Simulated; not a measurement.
Q: Coulomb parameter of the 5f shell of the americium ion Am+ in the model configuration [Rn] 5f6 7s1 7p1, as a second difference U = [E(n + 0.5) + E(n - 0.5) - 2 E(n)] / (0.5)^2 with all orbitals relaxed. "Bare": the charge of the atom changes with n. "Screened": the 7p shell takes up the change at fixed total charge, which measures U(5f,5f) + U(7p,7p) - 2 U(5f,7p). Method: scalar-relativistic Kohn-Sham, r2SCAN, spin-unpolarised, spherical densities, finite nucleus; meta-GGA in the generalised Kohn-Sham scheme; Fermi nuclear charge, rms radius 5.9048 fm; computed with a radial shooting solver on a logarithmic mesh with Libxc functionals. Estimate both.

A: U(bare) = 12.317 eV, U(screened by 7p) = 5.289 eV, against the Slater integral F0(5f,5f) = 19.776 eV with frozen orbitals.

Time and hardware: 5 timed runs behind this needed 0.14 to 0.17 s of wall time each (median 0.14 s), on one thread (processor not recorded).
